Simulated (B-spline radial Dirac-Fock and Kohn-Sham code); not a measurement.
**Magnetic form factor of the 6d shell of Db**

System: the Db atom, 1s2 2s2 2p6 3s2 3p6 3d10 4s2 4p6 4d10 4f14 5s2 5p6 5d10 5f14 6s2 6p6 6d5 (not the ground configuration).

These are calculated numbers from a radial atomic solver; the model is relativistic Hartree-Fock (Dirac-Fock) wave functions, averaged over the configuration. ⟨j_K⟩ is the integral of the 6d radial density with the spherical Bessel function j_K(4πsr), s = sin θ/λ.

```
s (Å⁻¹)     ⟨j0⟩     ⟨j2⟩     ⟨j4⟩
      0   1.0000   0.0000   0.0000
   0.08   0.6654   0.1189   0.0101
   0.09   0.6014   0.1376   0.0145
   0.12   0.4204   0.1806   0.0315
   0.15   0.2707   0.2015   0.0510
   0.18   0.1580   0.2029   0.0691
   0.23   0.0417   0.1774   0.0905
   0.28  -0.0112   0.1369   0.0992
   0.35  -0.0282   0.0808   0.0944
   0.44  -0.0143   0.0298   0.0730
   0.55   0.0056   0.0010   0.0428
   0.68   0.0134  -0.0047   0.0164
   0.85   0.0083   0.0017   0.0009
   1.06   0.0004   0.0065  -0.0009
   1.32  -0.0013   0.0043   0.0028
```

Radial moments of the shell: ⟨r²⟩ = 9.223, ⟨r⁴⟩ = 192.3, ⟨r⁶⟩ = 7923 in powers of bohr.
